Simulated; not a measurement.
Results of a calculation; reference values are marked as such.
Pa3+, configuration [Rn] 5f1 6d1 (not the ground configuration).

Code: a radial shooting solver on a logarithmic mesh with Libxc functionals. Model: Dirac Kohn-Sham, PBE, spin-unpolarised, spherical densities, point nucleus; open shells fill j = l - 1/2 first.

Energy parts (Ry):
total: -54601.1859
kinetic: 66617.6253
electron-nucleus: -140515.9672
Hartree: 20233.7294
exchange-correlation: -936.5734

Orbitals (lengths in bohr, moments of r in powers of bohr; r(max) is where P^2 peaks; r(90%) holds 90 % of the orbital's charge):
orbital,occ.,eigenvalue (Ry),r(90%),r(max),<r^4>
1s1/2,2,-8292.158,0.0256,0.008271,2.070e-07
2s1/2,2,-1543.718,0.0908,0.04933,0.00002828
2p1/2,2,-1487.690,0.0788,0.03532,0.00001625
2p3/2,4,-1221.070,0.0922,0.04413,0.00003017
3s1/2,2,-389.6342,0.221,0.1392,0.001007
3p1/2,2,-364.2677,0.213,0.1290,0.0008570
3p3/2,4,-303.0138,0.238,0.1465,0.001346
3d3/2,4,-262.8529,0.213,0.1128,0.0008548
3d5/2,6,-250.3619,0.220,0.1174,0.0009732
4s1/2,2,-100.0004,0.466,0.3101,0.02059
4p1/2,2,-88.62789,0.470,0.3062,0.02107
4p3/2,4,-72.74894,0.521,0.3404,0.03182
4d3/2,4,-54.63800,0.531,0.3284,0.03370
4d5/2,6,-51.71080,0.546,0.3382,0.03781
4f5/2,6,-27.93714,0.559,0.2887,0.04146
4f7/2,8,-27.18252,0.567,0.2931,0.04386
5s1/2,2,-23.54053,0.963,0.6472,0.3800
5p1/2,2,-19.17404,1.01,0.6671,0.4607
5p3/2,4,-15.47323,1.12,0.7387,0.7006
5d3/2,4,-9.09231,1.29,0.8016,1.213
5d5/2,6,-8.54366,1.33,0.8252,1.374
5f5/2,1,-2.03607,2.24,1.080,11.14
5f7/2,0,-1.97580,2.29,1.100,12.18
6s1/2,2,-5.18067,2.11,1.377,8.669
6p1/2,2,-3.89826,2.36,1.500,13.48
6p3/2,4,-3.24873,2.65,1.680,21.37
6d3/2,1,-1.73956,3.64,2.157,74.06
6d5/2,0,-1.67738,3.75,2.229,83.71

The highest occupied level is 6d3/2 at -23.668 eV. The configuration is held as typed, so some empty levels lie below it. Summed over all electrons, <r^2> = 55.31 bohr^2, which gives a Langevin (diamagnetic) susceptibility term of -43.8 x 10^-6 cm^3/mol.

Timing: the run behind this took 0.26 s of wall time on one thread (processor not recorded).
